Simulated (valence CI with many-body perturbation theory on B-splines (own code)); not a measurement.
# Which ion has this spectrum?

A relativistic CI+MBPT calculation for an atom or ion with 14 electrons gives these levels (Ry):

```csv
J,Parity,E,g
0,even,0.00,
1,even,243.17,1.47
2,even,244.10,1.13
2,odd,267.66,1.45
1,odd,270.41,1.04
2,odd,271.17,0.74
1,odd,278.26,0.89
1,even,296.40,0.46
2,even,297.47,1.07
2,odd,317.26,1.26
3,odd,317.64,1.08
3,even,341.84,1.30
2,even,343.89,1.03
2,even,488.74,1.30
```

The energies are calculated, and their last digits are not significant.

Question: Which is it?
A. Lv102+
B. Ts103+
C. Fl100+
D. Rg97+

Answer: C. Fl100+, ground level (3s^2 3p1/2^2) J=0.

The calculation behind this needed 1.9 min of wall time on one thread of Arm Neoverse V2. The host was shared with other jobs, which can slow a run.
